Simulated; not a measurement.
A set of 12 reactions (substitution), with CCSD(T)/CBS values in kJ/mol:

| reaction | ΔE |
| --- | --- |
| `COC(=O)c1ccccc1` + `OC(O)Cl` → `COC(O)Cl` + `O=C(O)c1ccccc1` | -0.2 |
| `FCC(F)(C(F)(F)F)C(F)(F)F` + H–F → `FC(F)(F)C(F)(F)C(F)(F)F` + `CF` | 41.9 |
| `CO[CH2][GeH3]` + `C[N]=[W]([OH])(=[N]C)[O]C` → `C[N]=[W](=[N]C)([O]C)[O]C` + `O[CH2][GeH3]` | 14.0 |
| `CC(C)[Si](F)(F)C(C)C` + `[NH2][Zr]([Cl])([Cl])[Cl]` → `CC(C)[NH][Zr]([Cl])([Cl])[Cl]` + `CC(C)[SiH](F)F` | 44.8 |
| `C[CH](F)[InH][F]` + `SS` → `CC(F)SS` + `[F][InH2]` | -10.7 |
| `OC(Br)[SiH2]F` + HCl → `F[SiH2]C(Cl)Br` + H₂O | -17.7 |
| `OC(Cl)C[SiH3]` + HBr → `OC(Cl)Br` + `C[SiH3]` | 27.1 |
| `C[Si]1([SiH3])CC1` + `[SiH3]S` → `CS[SiH3]` + `[SiH3][SiH]1CC1` | 53.5 |
| `CC([SiH3])=[Se]` + H₂S → `CC(S)=[Se]` + SiH₄ | 10.0 |
| `OCO[SiH2][SiH3]` + `CBO` → `CBOCO` + `O[SiH2][SiH3]` | -5.5 |
| `BC[CH2][GaH2]` + H₂S → `BCCS` + `[GaH3]` | 40.7 |
| `N=C(I)[NH][GaH2]` + `O[SiH3]` → `N=C(I)O[SiH3]` + `[NH2][GaH2]` | 36.4 |

Isolated molecules relaxed with PBE0-D4/def2-TZVP; ΔE leaves out vibrations. CCSD(T)/CBS adds triple-zeta CCSD(T) − MP2 to the extrapolated MP2 energy (def2 sets, frozen cores). This one scheme is used for every species. DFT in def2-TZVPP. B3LYP here is the variant with VWN-RPA as its local correlation; programs differ in this. Elements past krypton have def2 core potentials. For Br, Ga, Ge, I, In, Se, W, Zr outer-core shells are correlated without core-valence functions, which leaves a few kJ/mol of doubt a bond. Scalar relativity is left out up to krypton. Each species was taken in one conformer, which may not be the lowest.

(1) Give the mean, mean absolute and largest difference (level minus CCSD(T)/CBS, kJ/mol) for: ωB97X-V, ωB97M-V, r2SCAN, PBE0, B3LYP, HF/def2-TZVPP, MP2/def2-TZVPP, SCS-MP2/def2-TZVPP, CCSD/def2-TZVPP, CCSD(T)/def2-TZVPP, MP2/def2-QZVPP, SCS-MP2/def2-QZVPP, HF/CBS(def2), CCSD/CBS(def2). (An estimate is asked.)

The largest T1 diagnostic in the set is 0.018, for `C[N]=[W]([OH])(=[N]C)[O]C` (customary mark 0.02).

CCSD(T)/CBS is a level of theory with its own doubt, and the functionals carry their triple-zeta basis error, so these figures describe this set and don't rank the functionals.

Answers

(1) Computed: 
| level | mean | mean absolute | largest |
| --- | --- | --- | --- |
| ωB97X-V | -2.4 | 5.0 | -13.2 |
| ωB97M-V | -1.2 | 4.5 | -10.0 |
| r2SCAN | -3.1 | 6.5 | -18.1 |
| PBE0 | -3.1 | 5.8 | -17.8 |
| B3LYP | -4.2 | 8.0 | -27.1 |
| HF/def2-TZVPP | -4.1 | 8.4 | -34.1 |
| MP2/def2-TZVPP | -0.9 | 2.5 | -5.3 |
| SCS-MP2/def2-TZVPP | -2.1 | 2.6 | -6.8 |
| CCSD/def2-TZVPP | 0.3 | 2.6 | 8.9 |
| CCSD(T)/def2-TZVPP | -0.2 | 1.9 | 6.8 |
| MP2/def2-QZVPP | -0.8 | 2.7 | -6.6 |
| SCS-MP2/def2-QZVPP | -2.0 | 2.2 | -6.3 |
| HF/CBS(def2) | -4.4 | 8.5 | -35.0 |
| CCSD/CBS(def2) | 0.5 | 1.5 | 3.2 |

Wall-clock times of runs on species here (2 to 23 atoms): PBE0-D4/def2-TZVPP single point (47 runs), 0.15 to 17 s each on 2 to 4 threads, plus one NVIDIA H100 GPU for 9 of the runs; wB97M-V/def2-TZVPP single point (47 runs), 0.55 to 32 s each on 2 to 4 threads, plus one NVIDIA H100 GPU for 9 of the runs; MP2/def2-QZVPP single point (35 runs), 4.3 to 53 s each on 2 to 4 threads, plus one NVIDIA H100 GPU for 9 of the runs; PBE0-D4/def2-TZVP vibrational analysis (40 runs), 0.8 s to 5.7 min each on 2 to 4 threads, plus one NVIDIA H100 GPU for 5 of the runs. They ran on various AMD EPYC, Arm Neoverse and Intel Xeon processors (where recorded). Some hosts and some GPUs were shared, and the program was a development build.
